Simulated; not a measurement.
Other settings, tried on cis-[Ni(H2O)2(en)2]2+ (C₄H₂₀N₄NiO₂²⁺).

```yaml
crystal:
  periodic: [false, false, false]
  atoms:
    - {symbol: Ni, position_ang: [0.287460, 0.000181, 0.287127]}
    - {symbol: O, position_ang: [0.403967, 0.009489, 2.480476]}
    - {symbol: H, position_ang: [1.078302, 0.472975, 3.015967]}
    - {symbol: H, position_ang: [-0.116723, -0.500850, 3.131259]}
    - {symbol: O, position_ang: [2.480239, -0.014071, 0.403541]}
    - {symbol: H, position_ang: [3.010645, -0.461157, 1.092930]}
    - {symbol: H, position_ang: [3.133793, 0.489929, -0.119888]}
    - {symbol: N, position_ang: [-1.812756, 0.169423, 0.418596]}
    - {symbol: C, position_ang: [-2.107384, 1.554920, 0.879270]}
    - {symbol: C, position_ang: [-1.191260, 2.523501, 0.146255]}
    - {symbol: N, position_ang: [0.220540, 2.110432, 0.366601]}
    - {symbol: H, position_ang: [-2.280136, 0.006753, -0.487392]}
    - {symbol: H, position_ang: [-2.257521, -0.507049, 1.057214]}
    - {symbol: H, position_ang: [-3.171844, 1.830091, 0.728050]}
    - {symbol: H, position_ang: [-1.908642, 1.595488, 1.969627]}
    - {symbol: H, position_ang: [-1.392985, 2.496960, -0.945437]}
    - {symbol: H, position_ang: [-1.383273, 3.565003, 0.478926]}
    - {symbol: H, position_ang: [0.511541, 2.408895, 1.310481]}
    - {symbol: H, position_ang: [0.839564, 2.629119, -0.273856]}
    - {symbol: N, position_ang: [0.367873, -2.109929, 0.220166]}
    - {symbol: C, position_ang: [0.147226, -2.523441, -1.191406]}
    - {symbol: C, position_ang: [0.879275, -1.554657, -2.108082]}
    - {symbol: N, position_ang: [0.418500, -0.169213, -1.813174]}
    - {symbol: H, position_ang: [1.312888, -2.405710, 0.510258]}
    - {symbol: H, position_ang: [-0.270927, -2.630119, 0.839633]}
    - {symbol: H, position_ang: [0.480615, -3.564733, -1.383335]}
    - {symbol: H, position_ang: [-0.944571, -2.497754, -1.392701]}
    - {symbol: H, position_ang: [1.969783, -1.595096, -1.910205]}
    - {symbol: H, position_ang: [0.727267, -1.829857, -3.172415]}
    - {symbol: H, position_ang: [-0.487941, -0.006890, -2.279797]}
    - {symbol: H, position_ang: [1.056464, 0.507390, -2.258698]}
basis:
  gaussian: {orbitals: STO-3G}
total_charge: 2
magnetization: {spin_polarized: false, initial_magnetization: 2}
hamiltonian: {xc: {name: B3LYP5}}
accuracy: high
output: {forces: true}
```

```sh
$ dft run in.yaml --threads 2 --pin off --events-out ev --progress --plain --max-ram 22528MiB --backend cuda --devices 0, --max-vram 18GiB
```

It prints (some lines left out):

```
Functional definition: B3LYP5
2182 factors; integrals over basis functions are off by at most 2.4e-8 eV
mean field evaluation 1: about -54403.5247 eV, gradient 1.9e2 eV
mean field evaluation 2: about -54403.5528 eV, gradient 1.9e2 eV
mean field evaluation 4: about -54877.2845 eV, gradient 7.4e1 eV
mean field evaluation 8: about -54877.2846 eV, gradient 7.4e1 eV
mean field evaluation 16: about -54899.1716 eV, gradient 2.8e-1 eV
mean field evaluation 32: about -54899.2966 eV, gradient 3.1e-8 eV
mean field evaluation 64: about -54631.4297 eV, gradient 1.2e2 eV
mean field evaluation 96: about -54627.3560 eV, gradient 1.1e2 eV
mean field evaluation 128: about -54586.9802 eV, gradient 1.4e2 eV
mean field evaluation 160: about -54592.4129 eV, gradient 1.2e2 eV
mean field evaluation 192: about -54590.2161 eV, gradient 1.3e2 eV
mean field evaluation 224: about -54553.0363 eV, gradient 1.5e2 eV
mean field evaluation 256: about -54788.3919 eV, gradient 1.3e2 eV
mean field evaluation 288: about -54899.1728 eV, gradient 2.7e0 eV
mean field evaluation 320: about -54899.2936 eV, gradient 2.7e-1 eV
mean field -54899.29658850 eV, -2017.5119375477 hartree, gradient 3.1e-8 eV, S^2 2.000000; 11 other end points of the search recorded, 0 dependent functions left out
reference -54899.29664490 eV, -2017.5119396203 hartree; 58, 56 occupied and 30, 32 virtual orbitals, 2182 factors
Total energy: -54899.29664490 eV, -2017.5119396203 hartree
Atom 0 at     0.287460     0.000181     0.287127 Å, force     0.883502     0.006836     0.884548 eV/Å
Atom 1 at     0.403967     0.009489     2.480476 Å, force    -0.573522     0.277170    -2.159821 eV/Å
Atom 2 at     1.078302     0.472975     3.015967 Å, force     1.891748     1.220223     1.493601 eV/Å
Atom 3 at    -0.116723    -0.500850     3.131259 Å, force    -1.501722    -1.478333     2.049852 eV/Å
Atom 4 at     2.480239    -0.014071     0.403541 Å, force    -2.149805    -0.317901    -0.600243 eV/Å
Atom 5 at     3.010645    -0.461157     1.092930 Å, force     1.467598    -1.165510     1.919379 eV/Å
Atom 6 at     3.133793     0.489929    -0.119888 Å, force     2.055592     1.457211    -1.506858 eV/Å
Atom 7 at    -1.812756     0.169423     0.418596 Å, force     0.718615    -0.314418    -0.456892 eV/Å
Atom 8 at    -2.107384     1.554920     0.879270 Å, force    -1.314075     0.967237     1.274906 eV/Å
Atom 9 at    -1.191260     2.523501     0.146255 Å, force    -1.285051     1.541525    -1.027569 eV/Å
Atom 10 at     0.220540     2.110432     0.366601 Å, force     0.212266    -3.304529    -0.095356 eV/Å
Atom 11 at    -2.280136     0.006753    -0.487392 Å, force    -0.852928    -0.057560    -1.091298 eV/Å
Atom 12 at    -2.257521    -0.507049     1.057214 Å, force    -0.559804    -0.700313     0.861749 eV/Å
Atom 13 at    -3.171844     1.830091     0.728050 Å, force     0.056406    -0.057078    -0.108913 eV/Å
Atom 14 at    -1.908642     1.595488     1.969627 Å, force     0.016809    -0.025559    -0.104096 eV/Å
Atom 15 at    -1.392985     2.496960    -0.945437 Å, force     0.044772    -0.031739     0.131809 eV/Å
Atom 16 at    -1.383273     3.565003     0.478926 Å, force     0.102579    -0.076155     0.107494 eV/Å
Atom 17 at     0.511541     2.408895     1.310481 Å, force     0.308834     0.277102     1.059768 eV/Å
Atom 18 at     0.839564     2.629119    -0.273856 Å, force     0.724190     0.515732    -0.804678 eV/Å
Atom 19 at     0.367873    -2.109929     0.220166 Å, force    -0.094946     3.305728     0.213648 eV/Å
Atom 20 at     0.147226    -2.523441    -1.191406 Å, force    -1.026175    -1.542460    -1.284483 eV/Å
Atom 21 at     0.879275    -1.554657    -2.108082 Å, force     1.273470    -0.967085    -1.315115 eV/Å
Atom 22 at     0.418500    -0.169213    -1.813174 Å, force    -0.453514     0.314433     0.717289 eV/Å
Atom 23 at     1.312888    -2.405710     0.510258 Å, force     1.059275    -0.277622     0.307148 eV/Å
Atom 24 at    -0.270927    -2.630119     0.839633 Å, force    -0.801038    -0.515498     0.725412 eV/Å
Atom 25 at     0.480615    -3.564733    -1.383335 Å, force     0.107256     0.076153     0.102377 eV/Å
Atom 26 at    -0.944571    -2.497754    -1.392701 Å, force     0.131890     0.031981     0.045002 eV/Å
Atom 27 at     1.969783    -1.595096    -1.910205 Å, force    -0.103513     0.026211     0.017244 eV/Å
Atom 28 at     0.727267    -1.829857    -3.172415 Å, force    -0.108734     0.056879     0.056357 eV/Å
Atom 29 at    -0.487941    -0.006890    -2.279797 Å, force    -1.091373     0.056788    -0.851416 eV/Å
Atom 30 at     1.056464     0.507390    -2.258698 Å, force     0.861396     0.700551    -0.560843 eV/Å
Dipole moment:     0.021305     0.002672     0.022134 e Å
```

Run time 30 s (2 threads of AMD EPYC 7R13 on a shared host and a share (18 GiB) of an NVIDIA H100 80GB HBM3), peak host memory 1.1 GiB.

With spin_polarized false and unpaired electrons the run is restricted open-shell.

The dipole of an ion depends on the origin.
